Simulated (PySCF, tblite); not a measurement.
Compound: C₇H₇F₄P.
Bonds: C1–C2, C2–C3 (double), C3–F4, C3–C5, C5–C6 (double), C6–C7, C7–F8, C7–F9, C7–F10, C6–P11, P11–C12, C2–P11. Hydrogens: H13, H14, H15 on C1; H16 on C5; H17, H18, H19 on C12.

Jobs on this species (19 atoms, 100 electrons) with PySCF (density fitting) and tblite. Hardware of each: one thread, Arm Neoverse V1 (aarch64), on a shared host. The host was shared with other jobs, so the times are rough.

```
level and settings                                                             work  basis functions  SCF cycles  wall time
     PBE0/pcSseg-1  shieldings, ring-centre shieldings, charges and field gradients              246           ?          ?
          GFN2-xTB                                    Hessian by finite differences                –           –          –
          GFN2-xTB                                                L-BFGS relaxation                –           –          –
```

Question: Fill in the missing figures.

Answer: 
- PBE0/pcSseg-1; shieldings, ring-centre shieldings, charges and field gradients: 68 s, 14 SCF cycles

C₅H₁₀BrClSi.
SMILES with atom numbers: `[CH2:1]=[C:2]([Cl:3])[CH2:4][C@H:5]([CH3:6])[SiH2:7][Br:8]` (hydrogens: H9, H10 on C1; H11, H12 on C4; H13 on C5; H14, H15, H16 on C6; H17, H18 on Si7)

Jobs on this species (18 atoms, 106 electrons) with PySCF (density fitting) and tblite. Hardware of each: an Intel Xeon at 2.70 GHz with one thread, no GPU, shared host. Times come from a shared host and carry two figures at best.

```
level and settings                                     work  basis functions  SCF cycles  wall time
          GFN2-xTB            Hessian by finite differences                –           –          ?
     PBE0/pcSseg-1  shieldings, charges and field gradients              224          12       74 s
          GFN2-xTB                        L-BFGS relaxation                –           –          –
```

Fill in the missing figures.

Compound: C₉H₁₈Si.
SMILES: `[SiH3]C[C@]12CCC[C@H]1CCC2`

Jobs on this species (28 atoms, 86 electrons) with PySCF (density fitting) and tblite. Hardware of each: one thread, AMD EPYC (x86_64) (shared host). Other jobs ran on the host; a repeat could differ by tens of per cent or more.

```
                level and settings                                                                                                work  basis functions  SCF cycles  wall time
                          GFN2-xTB                                                                       Hessian by finite differences                –           –          ?
                  wB97X-D/pcSseg-1                                                                  shieldings, ring-centre shieldings              267           ?          ?
                          GFN2-xTB                                                                                   L-BFGS relaxation                –           –          –
                     PBE0/pcSseg-1  shieldings, ring-centre shieldings, charges and field gradients, density and orbital grids written              267          12    3.6 min
PBE0-D3(BJ)/def2-SVP, grid level 1                                        geometry optimisation from a GFN2-xTB start shaken at random              234          30    6.2 min
```

Task: Fill in the missing figures.

Result: 
- wB97X-D/pcSseg-1; shieldings, ring-centre shieldings: 4.0 min, 13 SCF cycles
